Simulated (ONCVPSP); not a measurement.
## Pseudopotential generation for lanthanum: ONCV, PBE, scalar-relativistic.

The input file (ONCVPSP 4.0.1):

```
# ATOM AND REFERENCE CONFIGURATION
# atsym  z   nc   nv     iexc    psfile
  La 57.00    9    4        4      upf
#
#   n    l    f
    1    0    2.00
    2    0    2.00
    2    1    6.00
    3    0    2.00
    3    1    6.00
    3    2   10.00
    4    0    2.00
    4    1    6.00
    4    2   10.00
    5    0    2.00
    5    1    6.00
    5    2    1.00
    6    0    1.00
#
# PSEUDOPOTENTIAL AND OPTIMIZATION
# lmax
    3
#
#   l,   rc,      ep,       ncon, nbas, qcut
    0    2.05    0.00    4    7    5.40
    1    2.35    0.00    5    8    4.70
    2    2.85    0.00    4    8    3.10
    3    2.20    0.08    4    7    5.70
#
# LOCAL POTENTIAL
# lloc, lpopt,  rc(5),   dvloc0
    4    5    1.65    4.00
#
# VANDERBILT-KLEINMAN-BYLANDER PROJECTORs
# l, nproj, debl
    0    2    2.20
    1    1    0.80
    2    2    2.70
    3    2    4.00
#
# MODEL CORE CHARGE
# icmod, fcfact, rcfact
    4    0.35    0.00
#
# LOG DERIVATIVE ANALYSIS
# epsh1, epsh2, depsh
   -3.00    5.00    0.02
#
# OUTPUT GRID
# rlmax, drl
    6.00    0.01
#
# TEST CONFIGURATIONS
# ncnf
    4
# nvcnf
#   n    l    f
    4
    5    0    2.00
    5    1    6.00
    5    2    1.00
    6    0    2.00
#
    4
    5    0    2.00
    5    1    6.00
    5    2    1.00
    6    0    0.00
#
    4
    5    0    2.00
    5    1    6.00
    5    2    0.00
    6    0    0.00
#
    5
    5    0    2.00
    5    1    6.00
    5    2    0.00
    6    0    1.00
    4    3    1.00
#
```

Command:

```bash
oncvpsp.x < La.dat > La.out
```

Output (shortened: citation, most of the input echo, consistency checks and plot data are left out):

```
ONCVPSP  (Optimized Norm-Conservinng Vanderbilt PSeudopotential)
scalar-relativistic version 4.0.1

#   n    l    f        energy (Ha)
    1    0    2.00    -1.4243475E+03
    2    0    2.00    -2.2692231E+02
    2    1    6.00    -2.0339558E+02
    3    0    2.00    -4.8705545E+01
    3    1    6.00    -4.1193965E+01
    3    2   10.00    -3.0405366E+01
    4    0    2.00    -1.0007453E+01
    4    1    6.00    -7.5650034E+00
    4    2   10.00    -4.0313888E+00
    5    0    2.00    -1.6442687E+00
    5    1    6.00    -1.0363771E+00
    5    2    1.00    -3.1269927E-01
    6    0    1.00    -3.0662357E-01

Reference configufation results
  iterations    24
  all-electron total energy (Ha)   -8.49306604D+03

Begin loop to  construct optimized pseudo wave functions
and semi-local pseudopoentials for all angular momenta

Calculating optimized projector #   1

 for l=   0

    Fraction of norm inside rc  0.842887
    Optimizing pswf for qcut=   5.40 a_B^-1,  ecut=  14.57 Ha
    Residual kinetic energy error=  2.76D-05 Ha

    Energy error per electron        Cutoff
         Ha          eV             Ha
         0.01000     0.27211        8.92
         0.00100     0.02721       11.37
         0.00010     0.00272       13.62
         0.00001     0.00027       23.16

Calculating optimized projector #   2

 for l=   0

    Fraction of norm inside rc  0.057646
    Optimizing pswf for qcut=   5.40 a_B^-1,  ecut=  14.57 Ha
    Residual kinetic energy error=  1.62D-05 Ha

    Energy error per electron        Cutoff
         Ha          eV             Ha
         0.01000     0.27211        7.34
         0.00100     0.02721       10.51
         0.00010     0.00272       13.00
         0.00001     0.00027       15.44

Calculating optimized projector #   1

 for l=   1

    Fraction of norm inside rc  0.830148
    Optimizing pswf for qcut=   4.70 a_B^-1,  ecut=  11.06 Ha
    Residual kinetic energy error=  5.36D-04 Ha

    Energy error per electron        Cutoff
         Ha          eV             Ha
         0.01000     0.27211        4.41
         0.00100     0.02721       10.08
         0.00010     0.00272       28.85
         0.00001     0.00027       35.85

   Wellstate for l =  2  n =  8
     eigenvalue =   2.3873
     asymptotic potential =   2.8873
     half-point radius =  4.9999

Calculating optimized projector #   1

 for l=   2

    Fraction of norm inside rc  0.601353
    Optimizing pswf for qcut=   3.09 a_B^-1,  ecut=   4.78 Ha
    Residual kinetic energy error=  2.65D-03 Ha

    Energy error per electron        Cutoff
         Ha          eV             Ha
         0.01000     0.27211        3.90
         0.00100     0.02721        6.02
         0.00010     0.00272       24.81
         0.00001     0.00027       29.69

Calculating optimized projector #   2

 for l=   2

    Fraction of norm inside rc  0.180341
    Optimizing pswf for qcut=   3.09 a_B^-1,  ecut=   4.78 Ha
    Residual kinetic energy error=  9.59D-02 Ha

    Energy error per electron        Cutoff
         Ha          eV             Ha
         0.01000     0.27211        5.94
         0.00100     0.02721       12.86
         0.00010     0.00272       32.72
         0.00001     0.00027       37.80

WARNING wellstate: localized bound state found for n= 4 l= 3
WARNING this state with energy -0.37359829
WARNING will be used for the first projector

   Wellstate for l =  3  n =  7
     eigenvalue =   3.6264
     asymptotic potential =   4.1264
     half-point radius =  3.6243

Calculating optimized projector #   1

 for l=   3

    Fraction of norm inside rc  0.925378
    Optimizing pswf for qcut=   5.71 a_B^-1,  ecut=  16.28 Ha
    Residual kinetic energy error=  2.29D-02 Ha

    Energy error per electron        Cutoff
         Ha          eV             Ha
         0.01000     0.27211       23.00
         0.00100     0.02721       40.91
         0.00010     0.00272       54.92
         0.00001     0.00027       85.50

Calculating optimized projector #   2

 for l=   3

    Fraction of norm inside rc  0.169469
    Optimizing pswf for qcut=   5.71 a_B^-1,  ecut=  16.28 Ha
    Residual kinetic energy error=  4.00D-01 Ha

    Energy error per electron        Cutoff
         Ha          eV             Ha
         0.01000     0.27211       51.52
         0.00100     0.02721       58.80
         0.00010     0.00272       77.64

Construct Vanderbilt / Kleinmman-Bylander projectors

B matrix Hermiticity error, ll=   0
   1   2    1.0321E-04

  Orthonormal projector coefficients  6.1574E+00  3.2709E-01

B matrix Hermiticity error, ll=   2
   1   2    1.0172E-04

  Orthonormal projector coefficients  2.2710E+02  1.0901E+00

B matrix Hermiticity error, ll=   3
   1   2    3.3293E-04

  Orthonormal projector coefficients -8.8603E+00 -4.0566E+00

Model core correction analysis
  based on d2Exc/dn_idn_j

d2excae - all-electron derivatives

   -2.642422D-02   -2.301902D-02   -1.041932D-02   -2.375319D-03
   -2.301902D-02   -2.297135D-02   -1.436311D-02   -3.764244D-03
   -1.041885D-02   -1.436272D-02   -2.033678D-02   -1.684911D-02
   -2.373681D-03   -3.760447D-03   -1.684789D-02   -3.288187D-02

d2excps - pseudofunction derivatives with no core correction

   -3.326764D-02   -2.702695D-02   -1.137788D-02   -3.324600D-03
   -2.702783D-02   -2.490352D-02   -1.480255D-02   -4.414441D-03
   -1.137759D-02   -1.480206D-02   -2.071160D-02   -1.700416D-02
   -3.323193D-03   -4.410690D-03   -1.700299D-02   -3.301041D-02

rms 2nd derivative error    2.342239E-03

rmatch, rhocmatch    1.2148    3.2269

Coarse scan for minimum error
  matrix elements: rms 2nd-derivative errors (mHa)
  column index : amplitude prefactor to rhocmatch
  row index : scale prefactor to rmatch

         1.500  2.000  2.500  3.000  3.500  4.000  4.500  5.000  5.500  6.000

  1.0    1.851  1.758  1.696  1.650  1.613  1.581  1.552  1.525  1.498  1.473
  1.1    1.614  1.467  1.358  1.271  1.195  1.128  1.066  1.008  0.954  0.901
  1.2    1.341  1.134  0.971  0.834  0.716  0.611  0.517  0.433  0.360  0.301
  1.3    1.040  0.769  0.555  0.388  0.276  0.251  0.312  0.411  0.522  0.634
  1.4    0.722  0.414  0.276  0.373  0.557  0.749  0.934  1.109  1.276  1.433
  1.5    0.435  0.350  0.606  0.898  1.174  1.430  1.668  1.890  2.098  2.293
  1.6    0.392  0.731  1.134  1.507  1.845  2.155  2.439  2.702  2.947  3.176
  1.7    0.691  1.218  1.709  2.148  2.543  2.900  3.226  3.525  3.802  4.060
  1.8    1.107  1.745  2.311  2.810  3.254  3.653  4.015  4.345  4.649  4.929
  1.9    1.568  2.298  2.931  3.484  3.972  4.407  4.800  5.155  5.480  5.778

Nelder-Mead iteration
 converged in   7 steps
amplitude prefactor, scale prefactor
    3.9785    1.2965

Optimized Teter model core charge

d2excps - pseudofunction derivatives with core correction

   -2.670095D-02   -2.284409D-02   -1.069874D-02   -2.530196D-03
   -2.284426D-02   -2.231666D-02   -1.447491D-02   -3.882761D-03
   -1.069828D-02   -1.447448D-02   -2.072639D-02   -1.689788D-02
   -2.528606D-03   -3.878964D-03   -1.689672D-02   -3.290823D-02

rms 2nd derivative error    2.475910E-04

Pseudoatom total energy  -31.510656

Diagnostic tests using Vanderbilt-Kleinman-Bylander pseudopotentials
  1 or more projectors used as specified by nproj input data

   l    rcore       rmatch      e in        delta e   norm test  slope test

   0   2.0564649   2.1189036  -1.6442687  -0.0000009   1.0000983   1.0001042
   0   2.0564649   2.1189036  -0.3066236   0.0000028   1.0000430   1.0000353

   1   2.3597981   2.4314467  -1.0363771  -0.0000018   0.9999972   1.0000033

   2   2.8576579   2.9444226  -0.3126993   0.0000002   1.0000217   1.0000284
   2   2.8576579   2.9444226   2.3873007   0.0000200   1.0001721   1.0001721

   3   2.2095156   2.2766012  -0.3735983  -0.0000003   1.0001002   1.0001038
   3   2.2095156   2.2766012   3.6264017   0.0000163   1.0000797   1.0000797

 Testing for bound ghosts
   n   l    E NL Schr. Eq   E Basis Diag.   E Cutoff

   1   0       -1.644270       -1.644251     44.76
   2   0       -0.306621       -0.261116     44.76

   2   1       -1.036379       -1.036356     40.10

   3   2       -0.312699       -0.312238     42.16

   4   3       -0.373599       -0.373415     60.84

 Testing for highly-localized positive-energy ghosts
       l    <radius>/rc     E Basis Diag.   E Cutoff

       2        0.795456       13.883541     42.16  WARNING - GHOST(+)

       2        0.522108      240.137155     42.16  WARNING - GHOST(+)

Test configuration 0

   n   l     f        eae           eps        diff
   1   0  2.0000-1424.34753378
   2   0  2.0000 -226.92230502
   2   1  6.0000 -203.39558312
   3   0  2.0000  -48.70554481
   3   1  6.0000  -41.19396476
   3   2 10.0000  -30.40536611
   4   0  2.0000  -10.00745267
   4   1  6.0000   -7.56500342
   4   2 10.0000   -4.03138876
   5   0  2.0000   -1.64426872   -1.64426957   -8.58D-07
   5   1  6.0000   -1.03637706   -1.03637886   -1.80D-06
   5   2  1.0000   -0.31269927   -0.31269902    2.49D-07
   6   0  1.0000   -0.30662357   -0.30662080    2.78D-06

    Total energies and differences
      AE_ref= -8.49306604D+03  AE_tst= -8.49306604D+03  dif=  0.00D+00
      PS_ref= -3.15106556D+01  PS_tst= -3.15106556D+01  dif=  7.11D-15
      PSP excitation error= -7.11D-15

Test configuration 1

   n   l     f        eae           eps        diff
   1   0  2.0000-1424.13117956
   2   0  2.0000 -226.70673945
   2   1  6.0000 -203.17998646
   3   0  2.0000  -48.48997445
   3   1  6.0000  -40.97839441
   3   2 10.0000  -30.18982646
   4   0  2.0000   -9.79216496
   4   1  6.0000   -7.34978495
   4   2 10.0000   -3.81635258
   5   0  2.0000   -1.43043826   -1.43023802    2.00D-04
   5   1  6.0000   -0.82320022   -0.82310045    9.98D-05
   5   2  1.0000   -0.11356961   -0.11360327   -3.37D-05
   6   0  2.0000   -0.13522399   -0.13521115    1.28D-05

    Total energies and differences
      AE_ref= -8.49306604D+03  AE_tst= -8.49328529D+03  dif= -2.19D-01
      PS_ref= -3.15106556D+01  PS_tst= -3.17299314D+01  dif= -2.19D-01
      PSP excitation error=  2.70D-05

Test configuration 2

   n   l     f        eae           eps        diff
   1   0  2.0000-1424.60227329
   2   0  2.0000 -227.17598930
   2   1  6.0000 -203.64930187
   3   0  2.0000  -48.95911438
   3   1  6.0000  -41.44753351
   3   2 10.0000  -30.65891751
   4   0  2.0000  -10.26030449
   4   1  6.0000   -7.81771601
   4   2 10.0000   -4.28376684
   5   0  2.0000   -1.89340706   -1.89360643   -1.99D-04
   5   1  6.0000   -1.28320432   -1.28329500   -9.07D-05
   5   2  1.0000   -0.54013122   -0.54003664    9.46D-05

    Total energies and differences
      AE_ref= -8.49306604D+03  AE_tst= -8.49266590D+03  dif=  4.00D-01
      PS_ref= -3.15106556D+01  PS_tst= -3.11104435D+01  dif=  4.00D-01
      PSP excitation error= -7.13D-05

Test configuration 3

   n   l     f        eae           eps        diff
   1   0  2.0000-1424.99408185
   2   0  2.0000 -227.57172634
   2   1  6.0000 -204.04483573
   3   0  2.0000  -49.35267904
   3   1  6.0000  -41.84109470
   3   2 10.0000  -31.05301443
   4   0  2.0000  -10.64986060
   4   1  6.0000   -8.20691037
   4   2 10.0000   -4.67240672
   5   0  2.0000   -2.26616219   -2.26361051    2.55D-03
   5   1  6.0000   -1.64429282   -1.64251487    1.78D-03

    Total energies and differences
      AE_ref= -8.49306604D+03  AE_tst= -8.49196951D+03  dif=  1.10D+00
      PS_ref= -3.15106556D+01  PS_tst= -3.04146115D+01  dif=  1.10D+00
      PSP excitation error=  4.82D-04

Test configuration 4

   n   l     f        eae           eps        diff
   1   0  2.0000-1424.12010502
   2   0  2.0000 -226.67315218
   2   1  6.0000 -203.15015416
   3   0  2.0000  -48.41813455
   3   1  6.0000  -40.90737716
   3   2 10.0000  -30.12245624
   4   0  2.0000   -9.74027230
   4   1  6.0000   -7.30505763
   4   2 10.0000   -3.78571906
   5   0  2.0000   -1.52508190   -1.52736825   -2.29D-03
   5   1  6.0000   -0.94099945   -0.93888420    2.12D-03
   6   0  1.0000   -0.28689340   -0.28596206    9.31D-04
   4   3  1.0000   -0.19377081   -0.24479650   -5.10D-02

    Total energies and differences
      AE_ref= -8.49306604D+03  AE_tst= -8.49305627D+03  dif=  9.77D-03
      PS_ref= -3.15106556D+01  PS_tst= -3.15308115D+01  dif= -2.02D-02
      PSP excitation error=  2.99D-02
```

The run took about 5.3 s on one core of a shared server CPU.
